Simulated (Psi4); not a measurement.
The Psi4 input:
```
memory 2 GB

molecule mol {
0 2
  Cl   -1.432951   -0.191856    0.022720
  C     0.033427    0.664753    0.210853
  Cl    1.437183   -0.162999   -0.090396
  H    -0.012326    1.690825   -0.126289
}

set basis 3-21g
set reference uks

optimize('pbe')
print_variables()
```

Q: Predict the dipole moment from Psi4 with PBE/3-21G.

A: 1.37 D

Q: What <S^2> does PBE/3-21G give?

A: 0.752

Q: What number of basis functions does PBE/3-21G give?

A: 37

Q: What is the computed nuclear repulsion energy (PBE/3-21G)?

A: 119.5321 Eh

These values belong to the state on which the SCF converged, which isn't shown to be the lowest.
